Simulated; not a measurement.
Species: Fe2.75+. Configuration: [Ar] 3d(up 2.75, down 2.5) (fractional occupations, a model configuration). Method: scalar-relativistic Kohn-Sham, r2SCAN, spin-polarised, spherical densities, finite nucleus; meta-GGA in the generalised Kohn-Sham scheme; Fermi nuclear charge, rms radius 3.7377 fm; computed with a radial shooting solver on a logarithmic mesh with Libxc functionals.

Unscreened Slater integrals over Kohn-Sham orbitals (cm^-1). They are taken over the spin-up orbitals.

integral,value
"F0(3d,3d)",201610
"F2(3d,3d)",93972
"F4(3d,3d)",58601
"F0(3d,3p)",215800
"F2(3d,3p)",102630
"G1(3d,3p)",127220
"G3(3d,3p)",77268
"F0(3d,3s)",220640
"G2(3d,3s)",96899
"F0(3p,3p)",233680
"F2(3p,3p)",117300
"F0(3p,3s)",239220
"G1(3p,3s)",158890
"F0(3s,3s)",245270

Derived for the open shells (J is the average intra-shell exchange parameter used in DFT+U). 3d: Racah B = F2/49 - 5 F4/441 = 1253 cm^-1, C = 35 F4/441 = 4651 cm^-1, C/B = 3.71, F4/F2 = 0.624, J = (F2 + F4)/14 = 10900 cm^-1.

Run time: the run behind this took 0.18 s of wall time on one thread (processor not recorded).
